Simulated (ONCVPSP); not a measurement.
# What one change does to a pseudopotential (Po (Z = 84), ONCV)

```json
{
  "Element": "polonium",
  "Generator": "ONCVPSP 4.0.1",
  "Type": "optimised norm-conserving Vanderbilt (ONCV)",
  "Functional": "PBE",
  "Relativity": "scalar-relativistic",
  "Frozen core": "[Xe] 4f14",
  "Valence charge": "16",
  "Reference configuration": "5d10 6s2 6p3 (charge +1)",
  "Partial waves": "6s: rc 1.85 bohr, ncon 4, nbas 8, qcut 3.4 1/bohr, 1 projector; 6p: rc 2.00 bohr, ncon 4, nbas 7, qcut 3.5 1/bohr, 1 projector; 5d: rc 1.80 bohr, ncon 4, nbas 9, qcut 8.8 1/bohr, 2 projectors, debl 1.6 Ha",
  "Local potential": "polynomial inside 1.30 bohr (lpopt 5, dvloc0 3 Ha)",
  "Core correction": "Teter function, fcfact 2, rcfact 1.5"
}
```

Change: s: qcut 2.2; p: qcut 2.2; d: qcut 5.6.

Cutoffs: the cutoffs (Ha) at which the residual kinetic energy of the hardest occupied pseudo-wave falls to 1 and 0.1 mHa per electron; they do not see the model core or the augmentation charge, which bear on the density cutoff. Errors are all-electron minus pseudo energies relative to the spin-unpolarised reference configuration.

How do hardness, ghosts and transferability respond?

The potential gets harder (27 Ha and 46 Ha → 83 Ha and 99 Ha); both files keep a bound ghost (p, s); of the 3 tests that both files solve, the error grows in 1 and shrinks in 1 by more than 15 % and 0.3 meV (median size 11.1 → 12.2 meV).

```csv
quantity,base,changed
"cutoff, loose",27 Ha,83 Ha
"cutoff, tight",46 Ha,99 Ha
loose cutoff by channel,"s 22 Ha, p 6.8 Ha, d 27 Ha","s 46 Ha, p 13 Ha, d 83 Ha"
bound ghosts,"s, p","s, p"
GHOST(+) flags under 300 eV,none,none
tests with a reliable result,3 of 4,3 of 4
"error for 5d10 6s2 6p4, meV [ΔE -9.21 eV]",+0.9,-0.1
"error for 5d10 6s2 6p2, meV [ΔE 17.00 eV]",-11,-12
"error for 5d10 6s0 6p6, meV [ΔE 14.02 eV]",-38,-57
s: phases at 1.88 bohr within 0.05 rad from the reference energy up to (Ha; the scan ends near 5),1.5,1.5
p: phases at 2.03 bohr within 0.05 rad from the reference energy up to (Ha; the scan ends near 5),3.1,3.2
d: phases at 1.83 bohr within 0.05 rad from the reference energy up to (Ha; the scan ends near 5),to the end of the scan,to the end of the scan
"rms error of d²Exc/dni dnj with the model core, mHa",1.40,1.46
```

 A true bound ghost makes a file unfit for plane-wave use even where its test errors are small: the radial tests pick states by their node count and pass the ghost by.

The phases are scanned on a grid, which can step over a narrow ghost, so a range of agreement may be shorter than given.

Run times: of two timed runs behind this, the shorter needed 4.4 s of wall time and the longer 4.5 s, on one thread (processor not recorded).
